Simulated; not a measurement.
Species: the nobelium ion No15+. Configuration: [Hg] 5f7. Calculated with a radial shooting solver on a logarithmic mesh with Libxc functionals: non-relativistic Kohn-Sham, TPSS, spin-polarised, spherical densities, point nucleus; open shells are filled with parallel spins first (spin-orbit coupling, left out, can overturn this in heavy ions); meta-GGA in the generalised Kohn-Sham scheme; relativity is left out, which matters for an element this heavy.

Normalised radial functions P(r) = r R(r), r in bohr:

r	6s down
0.001329	0.0586
0.001759	0.0741
0.002346	0.0927
0.003104	0.1127
0.004107	0.1328
0.005477	0.1500
0.007247	0.1574
0.009666	0.1468
0.01279	0.1086
0.01692	0.0353
0.02257	-0.0736
0.02986	-0.1866
0.03983	-0.2521
0.0527	-0.1944
0.06973	0.0116
0.093	0.2738
0.1231	0.3372
0.1641	0.0299
0.2172	-0.4001
0.2873	-0.4044
0.3832	0.2061
0.5071	0.6843
0.6763	0.2523
0.8948	-0.7046
1.184	-1.1538
1.579	-0.7760
2.089	-0.2568
2.787	-0.0346
3.687	-0.0017

6s down: eigenvalue -273.12 eV, 5 radial nodes at r = 0.0187, 0.0689, 0.167, 0.353, 0.730 bohr, <r> = 1.21 bohr, 90 % of the charge inside 1.67 bohr.

Cost: the calculation behind this took 0.34 s of wall time on one thread (processor not recorded).
